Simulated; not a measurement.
Results of a calculation; reference values are marked as such.
Ionisation ladder of americium, from Am to Am7+. Each ion is in the ground configuration listed by NIST, and IE = E(next ion) - E(this ion). Level of theory: scalar-relativistic Kohn-Sham, PBE, spin-polarised, spherical densities, point nucleus; open shells are filled with parallel spins first (spin-orbit coupling, left out, can overturn this in heavy ions) (a radial shooting solver on a logarithmic mesh with Libxc functionals).

| species | configuration | IE, Delta-SCF (eV) | <r> HOMO (bohr) | IE, NIST (eV) | kind | error (eV) |
|---|---|---|---|---|---|---|
| Am | [Rn] 5f7 7s2 | 5.826 | 4.22 | 5.974 | exp. | -0.148 |
| Am+ | [Rn] 5f7 7s1 | 12.251 | 3.66 | 11.7 | semi-emp. | +0.551 |
| Am2+ | [Rn] 5f7 | 24.023 | 1.31 | 21.7 | semi-emp. | +2.323 |
| Am3+ | [Rn] 5f6 | 38.370 | 1.23 | 36.8 | semi-emp. | +1.570 |
| Am4+ | [Rn] 5f5 | 54.047 | 1.18 | 50 | theory | +4.047 |
| Am5+ | [Rn] 5f4 | 70.848 | 1.13 | 68 | theory | +2.948 |
| Am6+ | [Rn] 5f3 | 97.288 | 1.10 | 95 | theory | +2.288 |
| Am7+ | [Hg] 5f3 6p5 | 110.94 | 1.08 | 110 | theory | +0.9 |

Reference values: NIST Atomic Spectra Database (exp. = measured, semi-emp. = semi-empirical, theory = theoretical value adopted there). Errors are taken from the NIST values before rounding. The ionisation energy per charge of the ion left behind rises most, in proportion, at Am2+ ([Rn] 5f7), from 6.126 to 8.008 eV. Against the entries that are not theoretical the mean signed error is +4.3 % and the largest +10.7 %. Open shells are spherical and high-spin; term and fine-structure splittings are not resolved. Spin-orbit splitting is averaged out at the scalar-relativistic level.

Cost: 9 timed runs behind this took 0.33 to 3 s of wall time each (median 0.36 s), on one thread (processor not recorded).
